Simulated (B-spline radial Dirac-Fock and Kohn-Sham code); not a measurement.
**Core and valence levels of Sg³¹⁺**

System: the Sg³¹⁺ ion, configuration 1s2 2s2 2p6 3s2 3p6 3d10 4s2 4p6 4d10 4f14 5s2 5p6 5d7 (predicted ground configuration); nuclear rms radius 5.9666 fm (A = 269).

These are calculated numbers from a radial finite-basis atomic code; the model is Dirac-Fock ΔSCF + Breit + QED. Electron correlation is not included. Energies are counted from the vacuum level. Subshells whose hole state is unreliable or did not converge are left out.

All terms are in eV, carry their sign (relaxation lowers the binding energy) and add up to the binding energy; ⟨r⟩ is the mean radius of the orbital in the initial state.

```tsv
subshell	−ε (Koopmans)	relaxation	Gaunt	retardation	self-energy	vacuum polarisation	binding energy	⟨r⟩ (bohr)
K (1s)	167011.4	-105.73	-886.19	86.30	-627.03	197.69	165676.5	0.011
L1 (2s)	34003.2	-56.78	-118.22	9.89	-114.42	35.89	33759.6	0.045
L2 (2p1/2)	32983.9	-64.03	-195.68	15.68	-20.04	7.23	32727.0	0.035
L3 (2p3/2)	25007.3	-54.11	-112.51	29.18	-10.52	-0.96	24858.3	0.048
M1 (3s)	9732.3	-27.29	-25.53	2.34	-26.77	8.62	9663.6	0.117
M2 (3p1/2)	9259.2	-29.31	-41.00	2.57	-5.44	1.94	9187.9	0.109
M3 (3p3/2)	7337.0	-24.20	-23.12	6.28	-3.02	-0.31	7292.7	0.131
M5 (3d5/2)	6265.9	-26.79	-12.87	2.05	0.60	-0.32	?	0.118
N1 (4s)	3373.6	-8.64	-6.84	0.66	-7.58	2.46	3353.7	0.252
N2 (4p1/2)	3148.6	-8.99	-10.83	0.67	-1.42	0.55	3128.6	0.248
N3 (4p3/2)	2601.8	-6.79	-5.65	1.69	-0.77	-0.11	2590.1	0.287
N5 (4d5/2)	2157.7	-6.83	-2.46	0.42	0.23	-0.10	2149.0	0.290
N6 (4f5/2)	1700.0	-8.03	-0.80	-0.04	0.45	-0.09	1691.5	0.269
N7 (4f7/2)	1673.0	-7.70	-0.18	-0.02	0.35	-0.08	1665.3	0.274
O1 (5s)	1453.2	-1.45	-2.14	0.21	-2.33	0.76	1448.2	0.491
O2 (5p1/2)	1349.3	-1.47	-3.22	0.20	-0.41	0.16	1344.6	0.498
O3 (5p3/2)	1182.0	-1.03	-1.69	0.54	-0.22	-0.04	1179.6	0.561
O4,5 (5d)	1010.0	-0.91	-0.81	0.13	0.10	-0.03	1008.5	0.597
```

Q: Which binding energy belongs in the row of M5 (3d5/2)?

A: 6228.6 eV, the sum of the terms in that row (to rounding).

For the deepest level, K (1s), the Breit terms make up -0.483 % of the binding energy, QED -0.259 % and orbital relaxation -0.064 %.

Spin-orbit splittings: 2p 7868.7 eV, 3p 1895.3 eV, 4p 538.4 eV, 4f 26.12 eV, 5p 165.0 eV.

Going to the tabulated ground configuration of the next ion removes an electron from O4,5 (5d), computed at 1008.5 eV. NIST lists 998 ± 4 eV as the ionisation energy of this species (theoretical), -10.49 eV from the computed value. Where a p, d or f shell is open in either ion the computed value averages over both j values and all terms, while the table refers to the lowest levels; that difference holds spin-orbit splitting (largest in heavy or highly charged ions), term energies where several electrons share open shells, and correlation, and it can reach 10 % or more.
